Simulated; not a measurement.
`CC[CH](C)[AlH2]` + `CCNC` → `CC[N](C)[AlH2]` + `CCCC`  (ligand exchange at the Al–C bond)

Gas-phase electronic energies from the program, PBE0-D4/def2-TZVP geometries. CCSD(T)/CBS is the MP2 limit (def2-TZVPP, def2-QZVPP) plus CCSD(T) − MP2 in def2-TZVPP, frozen cores. DFT in def2-TZVPP. B3LYP here is the variant with VWN-RPA as its local correlation; programs differ in this. One conformer a species, not always the lowest.

`CC[CH](C)[AlH2]`:

Z-matrix (Å, degrees):
```
C
C 1 1.520
H 1 1.102 2 111.6
H 1 1.093 2 111.3 3 119.9
H 1 1.092 2 112.4 3 -118.8
C 2 1.529 1 112.4 3 -62.5
H 2 1.099 1 109.5 3 174.5
H 2 1.097 1 109.2 3 59.1
Al 6 1.973 2 107.2 1 53.2
C 6 1.527 2 111.6 1 178.0
H 6 1.099 2 108.0 1 -62.8
H 9 1.594 6 117.9 2 54.1
H 9 1.593 6 123.0 2 -126.5
H 10 1.094 6 112.4 2 175.6
H 10 1.095 6 111.6 2 -63.7
H 10 1.097 6 111.4 2 55.6
```

`CCNC`:

```xyz
13

C    -0.853   -0.816   -1.439
C     0.003   -0.618   -0.207
N     0.115    0.784    0.133
C     0.874    1.018    1.339
H    -0.444   -0.260   -2.285
H    -0.910   -1.872   -1.710
H    -1.876   -0.465   -1.268
H     1.014   -0.997   -0.395
H    -0.400   -1.221    0.628
H    -0.812    1.182    0.226
H     0.876    2.083    1.578
H     0.499    0.467    2.220
H     1.913    0.714    1.182
```

`CC[N](C)[AlH2]`:

```xyz
15

C     1.349   -0.012   -1.403
C    -0.102    0.143   -1.006
N    -0.351   -0.003    0.410
C    -1.758    0.157    0.709
Al    0.799   -0.332    1.725
H     1.456    0.111   -2.483
H     1.735   -1.000   -1.137
H     1.981    0.734   -0.915
H    -0.708   -0.592   -1.559
H    -0.463    1.130   -1.338
H    -1.943    0.046    1.780
H    -2.124    1.148    0.406
H    -2.369   -0.590    0.183
H     0.148   -0.425    3.167
H     2.348   -0.516    1.462
```

`CCCC`:

```xyz
14

C     1.248    0.386   -1.443
C     0.661    0.374   -0.043
C    -0.661   -0.372    0.043
C    -1.247   -0.387    1.444
H     0.566    0.864   -2.152
H     2.196    0.928   -1.479
H     1.433   -0.631   -1.802
H     0.515    1.403    0.306
H     1.375   -0.082    0.653
H    -0.516   -1.401   -0.308
H    -1.377    0.084   -0.652
H    -1.431    0.629    1.804
H    -0.565   -0.868    2.151
H    -2.196   -0.927    1.478
```

(1) Is it downhill or uphill in electronic energy at CCSD(T)/CBS, and by how much? (Best estimate.)

(2) What do these levels give: r2SCAN-D4, PBE0-D4, B3LYP-D4, ωB97X-V, ωB97M-V, B2PLYP, r2SCAN, B3LYP, MP2/def2-TZVPP, HF/def2-QZVPP, MP2/def2-QZVPP, HF/CBS(def2)? (Estimate.)

Largest T1 diagnostic among the species: 0.012.

Results:

(1) Computed: Downhill: ΔE = -28.3 kcal/mol.

(2) The calculation gave: r2SCAN-D4 -28.5, PBE0-D4 -26.9, B3LYP-D4 -28.7, ωB97X-V -27.6, ωB97M-V -27.5, B2PLYP -29.1, r2SCAN -28.5, B3LYP -28.6, MP2/def2-TZVPP -29.1, HF/def2-QZVPP -28.6, MP2/def2-QZVPP -29.0, HF/CBS(def2) -28.6 kcal/mol.

Wall-clock times of runs on species here (13 to 16 atoms): PBE0-D4/def2-TZVPP single point (4 runs), 2.3 to 7 s each on 2 to 4 threads; B3LYP-D4/def2-TZVPP single point (4 runs), 3.8 to 8.5 s each on 2 to 4 threads; B97M-V/def2-TZVPP single point (3 runs), 7.5 to 9 s each on 2 to 4 threads; wB97M-V/def2-TZVPP single point (4 runs), 9.5 to 16 s each on 2 to 4 threads; MP2/def2-QZVPP single point (4 runs), 3.5 to 50 s each on 2 to 4 threads, plus one NVIDIA H100 GPU for one of the runs; CCSD(T)/def2-TZVPP single point (4 runs), 4.7 s to 11 min each on 2 to 4 threads, plus one NVIDIA H100 GPU for one of the runs. The processor was Intel Xeon Platinum 8488C (where recorded). Some hosts and some GPUs were shared with other jobs. The program was a development build.
